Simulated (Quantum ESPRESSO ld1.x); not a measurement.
Values are calculated unless marked as measured or tabulated.
Md64+, 37 electrons, occupied as [Kr] 4d1.

Level of theory: Dirac Kohn-Sham, relativistic LDA (MacDonald-Vosko exchange, VWN5 correlation), spin-unpolarised, spherical densities, point nucleus; open shells fill j = l - 1/2 first (ld1.x of Quantum ESPRESSO 7.5).

Energy parts (eV):
total: -877996
kinetic: 1168617
electron-nucleus: -2186247
Hartree: 147707
exchange-correlation: -8073

Orbitals (lengths in bohr, moments of r in powers of bohr; <r^-3> diverges for s and p1/2):
orbital  occ.  eigenvalue (eV)  <1/r>  <r^-3>
1s1/2       2      -148940.761  147.2       -
2s1/2       2       -32026.633  38.04       -
2p1/2       2       -31090.145  37.77       -
2p3/2       4       -25018.741  25.35   49400
3s1/2       2       -11065.282  13.85       -
3p1/2       2       -10659.923  13.70       -
3p3/2       4        -9176.378  10.39   13310
3d3/2       4        -8593.761  10.27    2400
3d5/2       6        -8305.598  9.676    1746
4s1/2       2        -5278.388  6.552       -
4p1/2       2        -5097.444  6.449       -
4p3/2       4        -4588.950  5.287    4784
4d3/2       1        -4331.190  5.169   870.7
4d5/2       0        -4230.887  4.956   621.6

The highest occupied level is 4d3/2 at -4331.2 eV. For comparison, the ionisation energy in NIST's Atomic Spectra Database is 4371 eV (theoretical). In exact Kohn-Sham theory the highest level is minus the ionisation energy, but local and semilocal functionals leave it too shallow, through self-interaction and a potential that decays too fast; potentials with the right tail come closer. The density falls to 0.001 e/bohr^3 at r = 0.73 bohr.

Run on one thread of a shared host, so times are rough (Intel(R) Xeon(R) Processor @ 2.60GHz): 0.63 s of CPU time, 0.64 s wall, 26 iterations on 2153 mesh points.

Beside tabulated values, note that spin-unpolarised runs miss the spin-polarisation part of the exchange energy of open shells.
